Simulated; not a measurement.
Input (BLYP/def2-TZVPD):

Input:
```yaml
crystal:
  periodic: [false, false, false]
  atoms:
    - {symbol: Rb, position_ang: [-0.00000000, -0.00000000, -1.22824055]}
    - {symbol: Cl, position_ang: [0.00000000, 0.00000000, 2.67322944]}
basis:
  gaussian:
    orbitals: def2-TZVPD
hamiltonian:
  xc: {name: BLYP}
total_charge: 1
magnetization: {spin_polarized: true, initial_magnetization: 1}
output: {forces: true}
```

Output:

```
Functional definition: BLYP
integrals: 0.02 GiB planned
604 factors; their error is unknown
mean field: 0.21 GiB planned
mean field evaluation 1: about -13143.6703 eV, gradient 4.8e1 eV
mean field evaluation 2: about -12939.1261 eV, gradient 1.0e2 eV
mean field evaluation 4: about -13171.5661 eV, gradient 5.4e0 eV
mean field evaluation 8: about -13171.7313 eV, gradient 2.9e-2 eV
mean field evaluation 16: about -13171.7272 eV, gradient 1.0e-5 eV
mean field evaluation 32: about -13171.5524 eV, gradient 2.2e-6 eV
mean field -13171.72722321 eV, -484.0520473355 hartree, gradient 9.9e-6 eV, S^2 0.752593; 7 other end points of the search recorded, 0 dependent functions left out
the calculation of the forces begins
reference -13171.72756548 eV, -484.0520599137 hartree; 13, 12 occupied and 66, 67 virtual orbitals, 604 factors
Total energy: -13171.72756548 eV, -484.0520599137 hartree
Atom 0 at    -0.000000    -0.000000    -1.228241 Å, force    -0.000000     0.000000     0.068029 eV/Å
Atom 1 at     0.000000     0.000000     2.673229 Å, force    -0.000000    -0.000000    -0.068029 eV/Å
Dipole moment:     0.000000     0.000000    -1.044341 e Å
```
